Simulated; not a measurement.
Reaction (formal exchange of groups at a B–C bond): `[InH2][BH]C1=CC1` + CH₄ → `C[BH][InH2]` + `C1=CC1`

Computed with an electronic-structure code on PBE0-D4/def2-TZVP structures; ΔE is electronic, products minus reactants. CCSD(T)/CBS adds triple-zeta CCSD(T) − MP2 to the extrapolated MP2 energy (def2 sets, frozen cores). This one scheme is used for every species. DFT in def2-TZVPP. def2 core potentials past Kr. For In outer-core shells are correlated without core-valence functions, which leaves a few kJ/mol of doubt a bond. Each species was taken in one conformer, which may not be the lowest.

Task: Is it downhill or uphill in electronic energy at CCSD(T)/CBS, and by how much? (Best estimate.)

Result: The calculation gave: Uphill: ΔE = +19.6 kcal/mol.

Task: What do these levels give: r2SCANh, r2SCAN0, BHLYP, RPA@PBE/def2-TZVPP, CCSD(T)/def2-SVP, HF/CBS(def2)? (Estimate.)

Result: Computed: r2SCANh 20.4, r2SCAN0 19.5, BHLYP 14.1, RPA@PBE/def2-TZVPP 18.7, CCSD(T)/def2-SVP 18.0, HF/CBS(def2) 8.8 kcal/mol.

Task: What do rigid-rotor, harmonic-oscillator terms from PBE0-D4/def2-TZVP frequencies (298.15 K, 1 bar) make of the CCSD(T)/CBS value? (Best estimate.)

Result: the program gave: ΔZPE = -0.3 kcal/mol, ΔH = +19.0 kcal/mol, ΔS = 27 J/(mol·K), ΔG = +17.1 kcal/mol.

Largest T1 diagnostic among the species: 0.014.

From BLYP to BHLYP (50 % exact exchange), in def2-TZVPP and without D4, ΔE moves by −2.6 kcal/mol. In def2-TZVPP, CCSD(T) changes the Hartree–Fock value by +10.7 kcal/mol (the triples alone add +2.6 kcal/mol) and MP2 changes it by +14.6 kcal/mol.

Wall-clock times of runs on species here (5 to 11 atoms): PBE0-D4/def2-TZVPP single point (4 runs), 0.25 to 3.2 s each; CCSD(T)/def2-SVP single point (4 runs), 0.2 to 8 s each; CCSD(T)/def2-TZVPP single point (4 runs), 0.55 s to 3.6 min each; PBE0-D4/def2-TZVP relaxation (4 runs), 0.85 s to 2.3 min each; PBE0-D4/def2-TZVP vibrational analysis (4 runs), 1.7 s to 3 min each. They ran on 2 to 4 threads of AMD EPYC 9R45 or Arm Neoverse V2 (where recorded). Some hosts were shared, and the program was a development build.
